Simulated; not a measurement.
C8H14In2⁻, that is (Me2In-mu-CCH)2 with one electron more. Total charge -1; doublet. Geometry PBE-D4/def2-SVP; atoms count from 1.

Cartesian coordinates in Å:
```
In -1.4534 0.6909 -0.5869
C -1.7400 2.9078 -0.7536
C -3.2157 -0.5267 -1.2481
C -0.5792 0.0250 1.4785
C -1.0506 0.0482 2.6495
In 1.4549 -0.6994 0.5873
C 3.1969 0.5479 1.2443
C 1.7719 -2.9111 0.7622
C 0.5812 -0.0441 -1.4777
C 1.0314 -0.0760 -2.6568
H -0.8450 3.4444 -0.3788
H -1.9076 3.1958 -1.8128
H -2.6213 3.2304 -0.1601
H -3.4644 -0.3046 -2.3072
H -2.9961 -1.6096 -1.1556
H -4.1033 -0.2908 -0.6239
H -1.4569 0.0684 3.6529
H 2.9799 1.6254 1.0979
H 4.1038 0.2863 0.6594
H 3.4121 0.3733 2.3195
H 2.6329 -3.2286 0.1370
H 0.8693 -3.4603 0.4259
H 1.9839 -3.1897 1.8160
H 1.4153 -0.1026 -3.6688
```

In the def2 sets In takes a core potential; there is no spin–orbit coupling. Single mean-field runs in def2-TZVP are fitted with def2-universal-jkfit. The highest occupied level of the relaxed charge -1 doublet lies above zero (up to 0.61 eV). By energy differences its removal costs 0.14 eV (each at its own geometry, to the charge 0 singlet, at PBE0-D4/def2-TZVP); self-interaction error and the lack of diffuse functions both raise the level.

**Question.** Estimate the Mulliken populations from the PBE0/def2-TZVP orbitals of the program.

**Answer.** 
```tsv
atom	charge (e)	spin (α − β)
In1	1.00	0.11
C2	-0.77	0.05
C3	-0.77	0.05
C4	-0.32	-0.05
C5	-0.43	0.36
In6	1.00	0.10
C7	-0.78	0.05
C8	-0.77	0.05
C9	-0.32	-0.05
C10	-0.43	0.36
H11	0.12	0.00
H12	0.11	0.00
H13	0.11	0.00
H14	0.11	0.00
H15	0.12	0.00
H16	0.11	0.00
H17	0.13	-0.02
H18	0.12	0.00
H19	0.11	0.00
H20	0.11	0.00
H21	0.11	0.00
H22	0.12	0.00
H23	0.11	0.00
H24	0.13	-0.02
```
Mulliken values and Mayer orders depend strongly on the basis.

**Question.** Where does the spin sit?

**Answer.** Summed by element: In 0.22, C 0.82, H -0.03, of 1 unpaired in all. Largest on single atoms: C10 0.36, C5 0.36, In1 0.11.

**Question.** And the Mayer bond orders between bonded heavy atoms (over 0.3)?

**Answer.** In1–C2 0.67 (2.24 Å); In1–C3 0.67 (2.24 Å); In1–C4 0.48 (2.34 Å); In1–C9 0.48 (2.34 Å); C4–C5 2.52 (1.26 Å); C4–In6 0.48 (2.34 Å); In6–C7 0.67 (2.24 Å); In6–C8 0.67 (2.24 Å); In6–C9 0.48 (2.34 Å); C9–C10 2.52 (1.26 Å).
